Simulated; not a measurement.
Basis sets compared for Al(CH2SiH3)3 (C₃H₁₅AlSi₃). The state is a singlet with charge 0. Geometry PBE0-D4/def2-SVP. The program on 4 threads of Arm Neoverse V2 on a shared host; times are rough, and most runs start from earlier orbitals.

| atom | x (Å) | y (Å) | z (Å) |
| --- | --- | --- | --- |
| Al1 | 0.083 | -0.340 | 0.039 |
| C2 | -1.740 | -0.589 | 0.701 |
| Si3 | -2.752 | 0.988 | 0.742 |
| H4 | -2.268 | -1.299 | 0.038 |
| H5 | -1.726 | -1.023 | 1.716 |
| H6 | -2.092 | 2.017 | 1.609 |
| H7 | -2.860 | 1.568 | -0.636 |
| H8 | -4.142 | 0.779 | 1.260 |
| C9 | 0.376 | -0.064 | -1.875 |
| Si10 | 0.656 | -1.642 | -2.844 |
| H11 | -0.500 | 0.450 | -2.309 |
| H12 | 1.257 | 0.586 | -2.023 |
| H13 | 1.854 | -2.374 | -2.316 |
| H14 | -0.522 | -2.558 | -2.699 |
| H15 | 0.874 | -1.407 | -4.306 |
| C16 | 1.602 | -0.320 | 1.269 |
| Si17 | 1.928 | 1.355 | 2.044 |
| H18 | 1.434 | -1.042 | 2.089 |
| H19 | 2.515 | -0.629 | 0.730 |
| H20 | 2.138 | 2.390 | 0.979 |
| H21 | 0.751 | 1.791 | 2.862 |
| H22 | 3.134 | 1.364 | 2.931 |

B3LYP takes the VWN-RPA correlation.

Binding counts from free atoms (Al doublet, C triplet, Si triplet, H doublet) in the same basis, without a counterpoise term.

```json
{"level": "PBE-D4/def2-SVP", "functions": "189", "energy (Eh)": "-1233.0602", "HOMO (eV)": "-6.55", "LUMO (eV)": "-1.72", "binding per atom (eV)": "3.48", "wall time": "3 s"}
{"level": "B3LYP-D4/6-31G", "functions": "109", "energy (Eh)": "-1234.1756", "HOMO (eV)": "-7.39", "LUMO (eV)": "-0.98", "binding per atom (eV)": "3.30", "wall time": "2.5 s"}
{"level": "PBE0-D4/def2-SVP", "functions": "189", "energy (Eh)": "-1233.2123", "HOMO (eV)": "-7.80", "LUMO (eV)": "-0.98", "binding per atom (eV)": "3.47", "wall time": "4.8 s"}
```

Task: Estimate the rows for PBE-D4/def2-TZVP, B3LYP-D4/def2-TZVP (with forces), PBE0-D4/def2-TZVP.

Result: 
```tsv
level	functions	energy (Eh)	HOMO (eV)	LUMO (eV)	binding per atom (eV)	wall time
PBE-D4/def2-TZVP	331	-1233.5866	-6.60	-1.79	3.47	5.5 s
B3LYP-D4/def2-TZVP (with forces)	331	-1234.4859	-7.58	-1.21	3.48	16 s
PBE0-D4/def2-TZVP	331	-1233.7298	-7.80	-1.02	3.46	12 s
```
